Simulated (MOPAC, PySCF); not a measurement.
C3H6O2, SMILES `C(=O)(CC)O` (C–C–C–O torsion 0°, O–C–O–H torsion 0°), neutral singlet in the gas phase. 

Z-matrix (Å, degrees):
```
C
H 1 1.0935
H 1 1.0935 2 105.43
C 1 1.5071 2 107.32 3 114.19
O 4 1.2029 1 126.18 2 123.57
O 4 1.3558 5 122.34 1 -179.95
H 6 0.9700 4 106.89 5 -0.02
C 1 1.5210 2 111.59 3 -121.31
H 8 1.0897 1 111.03 2 -61.41
H 8 1.0897 9 107.47 1 121.61
H 8 1.0904 9 108.45 10 117.05
```
Charge 0, multiplicity 1.

All levels are single points at this geometry (B3LYP-D3(BJ)/def2-TZVP); Pople sets use spherical d functions. Orbital energies aren't observables, and empty levels follow the basis.

HF/6-31G* in PySCF gives dipole (D) = 1.68.

Task: Estimate the dipole (D) from each of these levels: B3LYP-D3(BJ)/def2-TZVP in PySCF; B3LYP/3-21G in PySCF; M06-2X/6-31G* in PySCF; SVWN5/6-31G* in PySCF; PM6 in MOPAC.

Result: 
```tsv
level	dipole (D)
B3LYP-D3(BJ)/def2-TZVP in PySCF	1.60
B3LYP/3-21G in PySCF	1.22
M06-2X/6-31G* in PySCF	1.43
SVWN5/6-31G* in PySCF	1.41
PM6 in MOPAC	1.84
```
